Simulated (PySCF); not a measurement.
ClIMg (SMILES [Cl][Mg][I]), singlet, at a GFN2-xTB geometry (such geometries of metal compounds can be far from the true shape) (core potentials on I).

Here is a job for PySCF.
```python
from pyscf import gto, scf, dft
from pyscf.prop import polarizability

mol = gto.M(
    atom='''
Mg    1.02727888    0.14411651   -0.70991852
Cl    2.16460350    1.00619082   -2.29028343
I    -0.92689822   -0.35537060    0.89535548
''',
    basis='def2-svp',
    ecp={'I': 'def2-svp'},
    verbose=4,
)

mf = dft.RKS(mol)
mf.xc = 'camb3lyp'
mf.kernel()
alpha = mf.Polarizability().polarizability()[2, 2]
print('alpha_zz =', alpha)
```

Question: Estimate the Mulliken (on the basis functions themselves) charges in atom order that CAMB3LYP/def2-SVP, polarisability (PySCF) returns for this input.

Answer: Mg1 0.45, Cl2 -0.26, I3 -0.19

Question: Predict the polarisability along z from CAMB3LYP/def2-SVP, polarisability.

Answer: 58.8 bohr³

Question: Predict the dipole moment from CAMB3LYP/def2-SVP, polarisability.

Answer: 1.55 D

Question: What HOMO energy does CAMB3LYP/def2-SVP, polarisability give?

Answer: -8.88 eV

Question: Predict the HOMO-LUMO gap from CAMB3LYP/def2-SVP, polarisability.

Answer: 7.63 eV

Question: Give the nuclear repulsion energy at the level CAMB3LYP/def2-SVP, polarisability.

Answer: 160.7170 Eh
